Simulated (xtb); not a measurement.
xtb input (GFN2-xTB):

```bash
xtb mol.xyz --gfn 2 --sp --chrg -1 --uhf 1
```
mol.xyz:
```
4

F     -0.31727713    -1.92210696     0.06729578
As    -0.29154349     0.02051173     0.07326886
F      1.44153628    -0.10142020    -0.36227777
F     -0.05526635     1.94831749     0.02632949
```

End of the output:

```
         :::::::::::::::::::::::::::::::::::::::::::::::::::::
         ::                     SUMMARY                     ::
         :::::::::::::::::::::::::::::::::::::::::::::::::::::
         :: total energy             -16.860119811213 Eh    ::
         :: gradient norm              0.034256450928 Eh/a0 ::
         :: HOMO-LUMO gap              4.408474957736 eV    ::
         ::.................................................::
         :: SCC energy               -16.862453030805 Eh    ::
         :: -> isotropic ES            0.199465784281 Eh    ::
         :: -> anisotropic ES         -0.003288475235 Eh    ::
         :: -> anisotropic XC         -0.003726683465 Eh    ::
         :: -> dispersion             -0.001736556456 Eh    ::
         :: repulsion energy           0.002333219592 Eh    ::
         :: add. restraining           0.000000000000 Eh    ::
         :: total charge              -1.000000000000 e     ::
         :::::::::::::::::::::::::::::::::::::::::::::::::::::

           -------------------------------------------------
          |                Property Printout                |
           -------------------------------------------------

    * Orbital Energies and Occupations

         #    Occupation            Energy/Eh            Energy/eV
      -------------------------------------------------------------
         1        2.0000           -0.5872123             -15.9789
         2        2.0000           -0.5445072             -14.8168
         3        2.0000           -0.5386619             -14.6577
         4        2.0000           -0.3765398             -10.2462
         5        2.0000           -0.3019800              -8.2173
         6        2.0000           -0.2954562              -8.0398
         7        2.0000           -0.2953065              -8.0357
         8        2.0000           -0.2724440              -7.4136
         9        2.0000           -0.2532607              -6.8916
        10        2.0000           -0.2495156              -6.7897
        11        2.0000           -0.2467041              -6.7132
        12        2.0000           -0.2443405              -6.6488
        13        2.0000           -0.2098628              -5.7107
Note: The following floating-point exceptions are signalling: IEEE_DENORMAL
normal termination of xtb
        14        1.0000           -0.1333268              -3.6280 (HOMO)
        15                          0.0286817               0.7805 (LUMO)
        16                          0.1378197               3.7503
        17                          0.2401776               6.5356
        18                          0.2889299               7.8622
        19                          0.3725171              10.1367
        20                          0.4779628              13.0060
        21                          1.0739565              29.2238
      -------------------------------------------------------------
                  HL-Gap            0.1620085 Eh            4.4085 eV
             Fermi-level           -0.1119587 Eh           -3.0466 eV

     #   Z          covCN         q      C6AA      α(0)
     1   9 F        0.721    -0.462    14.343     4.472
     2  33 As       2.179     0.224   224.222    28.052
     3   9 F        0.736    -0.299    12.318     4.145
     4   9 F        0.721    -0.462    14.343     4.472

 Mol. C6AA /au·bohr⁶  :        649.191194
 Mol. C8AA /au·bohr⁸  :      30340.139804
 Mol. α(0) /au        :         41.141843

Wiberg/Mayer (AO) data.
largest (>0.10) Wiberg bond orders for each atom

 ---------------------------------------------------------------------------
     #   Z sym  total        # sym  WBO       # sym  WBO       # sym  WBO
 ---------------------------------------------------------------------------
     1   9 F    0.942 --     2 As   0.859
     2  33 As   2.815 --     3 F    1.096     1 F    0.859     4 F    0.859
     3   9 F    1.159 --     2 As   1.096
     4   9 F    0.942 --     2 As   0.859
 ---------------------------------------------------------------------------

Topologies differ in total number of bonds
Writing topology from bond orders to xtbtopo.mol

molecular dipole:
                 x           y           z       tot (Debye)
 q only:       -0.613       0.043       0.154
   full:       -0.224       0.016       0.056       0.590
molecular quadrupole (traceless):
                xx          xy          yy          xz          yz          zz
 q only:        3.938      -1.017     -11.144       0.868       0.136       7.206
  q+dip:        3.653      -1.064     -12.198       1.302       0.132       8.545
   full:        3.930      -1.126     -12.829       1.322       0.141       8.899

           -------------------------------------------------
          | TOTAL ENERGY              -16.860119811213 Eh   |
          | GRADIENT NORM               0.034256450928 Eh/α |
          | HOMO-LUMO GAP               4.408474957736 eV   |
           -------------------------------------------------

------------------------------------------------------------------------
------------------------------------------------------------------------
 total:
 SCF:
```
